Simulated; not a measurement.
Values are calculated unless marked as measured or tabulated.
Species: Cm LIII. Configuration: [Ar] 3d10 4s1 4p6 4d8 5p1 (not the ground configuration). Level of theory: scalar-relativistic Kohn-Sham, r2SCAN, spin-unpolarised, spherical densities, finite nucleus; meta-GGA in the generalised Kohn-Sham scheme; Fermi nuclear charge, rms radius 5.8153 fm (a radial shooting solver on a logarithmic mesh with Libxc functionals).

Local quantities along the radius. ELF = 1/(1 + alpha^2) is the electron localisation function; alpha = (tau - tau_W)/tau_unif compares the Pauli kinetic energy density with that of the uniform gas. tau is taken from the large components.

r (bohr),ELF,alpha
0.0006734,1.000,0.01742
0.0007654,1.000,0.01833
0.0008699,1.000,0.01938
0.0009887,1.000,0.02061
0.001115,1.000,0.02196
0.001267,0.999,0.02365
0.00144,0.999,0.02567
0.001637,0.999,0.02809
0.00186,0.999,0.03104
0.002114,0.999,0.03466
0.002403,0.998,0.03915
0.002731,0.998,0.04481
0.003104,0.997,0.05202
0.003528,0.996,0.06137
0.003977,0.995,0.07280
0.004521,0.992,0.08899
0.005138,0.988,0.1110
0.005839,0.980,0.1417
0.006637,0.967,0.1849
0.007543,0.943,0.2469
0.008573,0.898,0.3361
0.009744,0.823,0.4639
0.01107,0.709,0.6411
0.01259,0.570,0.8690
0.01431,0.443,1.121
0.01613,0.366,1.317
0.01833,0.339,1.397
0.02083,0.371,1.304
0.02368,0.454,1.096
0.02691,0.566,0.8754
0.03059,0.667,0.7066
0.03477,0.729,0.6101
0.03951,0.743,0.5880
0.04491,0.705,0.6474
0.05104,0.607,0.8053
0.05755,0.480,1.042
0.06541,0.375,1.291
0.07434,0.362,1.329
0.08449,0.449,1.108
0.09603,0.590,0.8328
0.1091,0.702,0.6518
0.124,0.740,0.5928
0.141,0.684,0.6800
0.1602,0.492,1.016
0.1821,0.272,1.638
0.207,0.234,1.810
0.2334,0.392,1.246
0.2652,0.633,0.7618
0.3015,0.737,0.5969
0.3426,0.713,0.6348
0.3894,0.559,0.8875
0.4426,0.298,1.533
0.503,0.122,2.689
0.5717,0.070,3.642
0.6498,0.065,3.784
0.7385,0.056,4.087
0.8327,0.029,5.802
0.9464,0.007,12.23
1.076,0.001,37.09
1.222,0.000,159.2

On this mesh the ELF has minima near r = 0.018, 0.074, 0.21 bohr, which separate the shells, and maxima near 0.040 (0.74), 0.12 (0.74), 0.30 (0.74).

The run behind this needed 0.14 s (wall time) on one thread (processor not recorded).
